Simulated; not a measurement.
Steps of a relaxation of `CC[SiH]F` radical with UKS PBE0-D4/def2-TZVP.

```sh
$ dft run in.yaml --threads 4 --pin off --events-out ev --progress --plain --max-ram 10444MiB
```

```yaml
crystal:
  periodic: [false, false, false]
  atoms:
    - {symbol: C, position_ang: [-0.456248, 1.044977, 0.036372]}
    - {symbol: C, position_ang: [-0.381974, -0.396071, 0.567135]}
    - {symbol: Si, position_ang: [0.926198, -1.435651, -0.328498]}
    - {symbol: F, position_ang: [0.604052, -1.378142, -1.949057]}
    - {symbol: H, position_ang: [-0.712015, 1.062328, -1.042232]}
    - {symbol: H, position_ang: [-1.226685, 1.635279, 0.575852]}
    - {symbol: H, position_ang: [0.511238, 1.575150, 0.154554]}
    - {symbol: H, position_ang: [-0.122095, -0.419718, 1.649377]}
    - {symbol: H, position_ang: [-1.365505, -0.906506, 0.478260]}
    - {symbol: H, position_ang: [2.306134, -0.832847, -0.138763]}
basis:
  gaussian: {orbitals: def2-TZVP}
magnetization: {spin_polarized: true, initial_magnetization: 1}
hamiltonian: {xc: pbe0, dispersion: d4}
relax: {f_tol: 0.005, max_steps: 150}
```

Positions (Å) and forces (eV/Å) along the path, 7 of 7 steps:

```xyz
10
step=1 energy=-12760.5982 eV
C    -0.456    1.045    0.036   -0.010    0.291   -0.112
C    -0.382   -0.396    0.567   -0.106   -0.261    0.177
Si    0.926   -1.436   -0.328   -0.222    0.436   -0.862
F     0.604   -1.378   -1.949    0.254   -0.030    1.161
H    -0.712    1.062   -1.042    0.114   -0.020    0.533
H    -1.227    1.635    0.576    0.373   -0.311   -0.257
H     0.511    1.575    0.155   -0.459   -0.276   -0.043
H    -0.122   -0.420    1.649   -0.114    0.049   -0.524
H    -1.366   -0.907    0.478    0.481    0.272    0.018
H     2.306   -0.833   -0.139   -0.311   -0.152   -0.092
10
step=2 energy=-12760.6461 eV
C    -0.454    1.039    0.036   -0.005    0.110   -0.039
C    -0.382   -0.395    0.564    0.037   -0.139    0.044
Si    0.922   -1.424   -0.322   -0.202    0.174   -0.635
F     0.607   -1.368   -1.928    0.144   -0.032    0.729
H    -0.711    1.057   -1.030    0.034   -0.001    0.150
H    -1.215    1.621    0.573    0.106   -0.087   -0.074
H     0.504    1.561    0.154   -0.134   -0.074   -0.015
H    -0.126   -0.412    1.635   -0.043    0.013   -0.153
H    -1.355   -0.897    0.472    0.146    0.073    0.004
H     2.292   -0.834   -0.150   -0.084   -0.037   -0.010
10
step=3 energy=-12760.6592 eV
C    -0.452    1.039    0.036   -0.008    0.013    0.005
C    -0.377   -0.395    0.559    0.036   -0.023    0.001
Si    0.917   -1.417   -0.324   -0.019    0.005   -0.040
F     0.604   -1.375   -1.905    0.003   -0.012    0.019
H    -0.706    1.061   -1.025   -0.004    0.001   -0.015
H    -1.212    1.613    0.572   -0.009    0.008    0.004
H     0.500    1.560    0.157    0.013    0.004    0.002
H    -0.127   -0.412    1.626   -0.004    0.002    0.013
H    -1.345   -0.896    0.463   -0.026   -0.003    0.001
H     2.282   -0.830   -0.156    0.019    0.007    0.010
10
step=4 energy=-12760.6593 eV
C    -0.453    1.041    0.037   -0.001    0.011    0.001
C    -0.377   -0.395    0.558    0.010   -0.008   -0.002
Si    0.919   -1.417   -0.326   -0.005   -0.009    0.002
F     0.604   -1.383   -1.905    0.001    0.000    0.001
H    -0.706    1.064   -1.024   -0.001    0.001   -0.002
H    -1.213    1.614    0.574   -0.001    0.000    0.000
H     0.500    1.561    0.160    0.001    0.001    0.000
H    -0.129   -0.412    1.625    0.000   -0.001    0.001
H    -1.346   -0.895    0.461   -0.001    0.000   -0.001
H     2.284   -0.829   -0.157   -0.002    0.006    0.000
10
step=5 energy=-12760.6593 eV
C    -0.453    1.041    0.038    0.003    0.002   -0.002
C    -0.376   -0.395    0.557   -0.006   -0.001   -0.001
Si    0.919   -1.418   -0.326    0.003    0.005    0.008
F     0.604   -1.387   -1.905   -0.001   -0.001   -0.004
H    -0.706    1.065   -1.024    0.001    0.000    0.002
H    -1.214    1.614    0.574    0.001   -0.003    0.000
H     0.500    1.562    0.161   -0.002   -0.001    0.000
H    -0.128   -0.413    1.625    0.000   -0.001   -0.001
H    -1.345   -0.895    0.460    0.002    0.002    0.000
H     2.283   -0.827   -0.158   -0.002   -0.001   -0.002
10
step=6 energy=-12760.6593 eV
C    -0.452    1.042    0.038    0.001   -0.001    0.000
C    -0.376   -0.395    0.557   -0.004    0.001   -0.001
Si    0.919   -1.418   -0.325    0.002    0.001    0.004
F     0.603   -1.389   -1.905    0.000    0.000   -0.002
H    -0.705    1.066   -1.024    0.001    0.000    0.001
H    -1.214    1.614    0.575    0.001   -0.001    0.000
H     0.500    1.562    0.162   -0.001   -0.001    0.000
H    -0.129   -0.413    1.625    0.000    0.000    0.000
H    -1.345   -0.894    0.459    0.001    0.001    0.000
H     2.283   -0.825   -0.159   -0.001    0.000   -0.002
10
step=7 energy=-12760.6593 eV
C    -0.451    1.042    0.039    0.000   -0.003    0.001
C    -0.377   -0.395    0.557    0.000    0.003    0.001
Si    0.920   -1.417   -0.324    0.001   -0.002   -0.002
F     0.602   -1.395   -1.903    0.000    0.000    0.002
H    -0.703    1.067   -1.023    0.000    0.000    0.000
H    -1.213    1.614    0.575    0.000    0.001    0.000
H     0.501    1.562    0.164    0.000    0.001    0.000
H    -0.131   -0.415    1.625   -0.001    0.000    0.000
H    -1.346   -0.894    0.457    0.000   -0.001   -0.001
H     2.282   -0.820   -0.163    0.000    0.000    0.000
```

Hardware: 4 threads of an Arm Neoverse V2 on a shared host. Wall time 21 s, peak host memory 0.43 GiB.
